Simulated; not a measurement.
AlCl2(vinyl) (C₂H₃AlCl₂), relaxed as a singlet with RKS PBE0-D4/def2-SVP, starting from the GFN2-xTB geometry. Force threshold 0.02 eV/Å.

Start:

```xyz
8

Al    0.851   -1.118    0.352
Cl    2.834   -1.551    0.428
Cl   -0.503   -2.531    0.904
C     0.226    0.661   -0.246
C    -1.072    0.955   -0.288
H     0.934    1.434   -0.541
H    -1.822    0.230   -0.006
H    -1.448    1.920   -0.604
```

| step | energy (eV) | largest force component (eV/Å) | SCF passes |
| --- | --- | --- | --- |
| 1 | -33743.1704 | 1.920 | 25 |
| 2 | -33743.2789 | 0.344 | 30 |
| 3 | -33743.2835 | 0.170 | 30 |
| 4 (rejected) | -33743.2823 | 0.188 | 30 |
| 5 | -33743.2847 | 0.032 | 30 |
| 6 | -33743.2850 | 0.016 | 23 |

Force components are those of the run's own axes.

End:

| atom | x (Å) | y (Å) | z (Å) |
| --- | --- | --- | --- |
| Al1 | 0.853 | -1.072 | 0.338 |
| Cl2 | 2.885 | -1.571 | 0.430 |
| Cl3 | -0.542 | -2.533 | 0.905 |
| C4 | 0.234 | 0.654 | -0.239 |
| C5 | -1.076 | 0.944 | -0.283 |
| H6 | 0.940 | 1.439 | -0.543 |
| H7 | -1.845 | 0.216 | 0.002 |
| H8 | -1.449 | 1.923 | -0.610 |

By distances, no bond broke or formed. The bond that changes most is Al1–Cl3, from 2.03 to 2.10 Å (atoms count from 1).

No frequencies were taken in this run, so the end may be a saddle point.

Hardware: 4 threads of Arm Neoverse V2 on a shared host. Wall time 9 s.
